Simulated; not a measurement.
The numbers below are computed, except where a source is named.
Task: These are the eigenvalues of the occupied orbitals of an atom or ion with whole-number occupations (Ry). Level of theory: Dirac Kohn-Sham, PBE, spin-unpolarised, spherical densities, finite nucleus; Fermi nuclear charge, rms radius of each element as measured or else 0.836 A^(1/3) + 0.57 fm (a radial shooting solver on a logarithmic mesh with Libxc functionals).

| orbital | eigenvalue |
|---|---|
| 1s1/2 | -14063.29 |
| 2s1/2 | -2856.769 |
| 2p1/2 | -2786.187 |
| 2p3/2 | -1989.411 |
| 3s1/2 | -764.9126 |
| 3p1/2 | -729.6036 |
| 3p3/2 | -537.0911 |
| 3d3/2 | -480.9380 |
| 3d5/2 | -448.0348 |
| 4s1/2 | -218.1627 |
| 4p1/2 | -200.7396 |
| 4p3/2 | -145.9438 |
| 4d3/2 | -118.6580 |
| 4d5/2 | -109.8051 |
| 4f5/2 | -73.99727 |
| 4f7/2 | -71.39483 |
| 5s1/2 | -56.44355 |
| 5p1/2 | -48.63635 |
| 5p3/2 | -32.98356 |
| 5d3/2 | -21.56436 |
| 5d5/2 | -19.34737 |
| 6s1/2 | -10.23847 |
| 6p1/2 | -7.42375 |
| 5f5/2 | -5.90445 |
| 5f7/2 | -5.43870 |
| 6p3/2 | -4.15747 |
| 6d3/2 | -0.97536 |
| 7s1/2 | -0.81120 |
| 6d5/2 | -0.72079 |
| 7p1/2 | -0.27966 |

Which element is it, and in what charge state? The configuration may be excited. Open shells, if any, fill j = l - 1/2 first.

Result: Z = 112, copernicium, charge 0: Cn in [Hg] 5f14 6p5 6d10 7s2 7p1. The list shows which subshells hold electrons but not how many an open one holds; the 1s level, -7031.6 hartree, gives Z - s = 118.6 by -(Z - s)^2/2, which with screening and relativity narrows Z to a few neighbours, and the depths of the outer levels then fix element, charge and occupations together.

The calculation behind this took 0.33 s of wall time on one thread of Arm Neoverse N1. The host was shared with other jobs, which can slow a run.
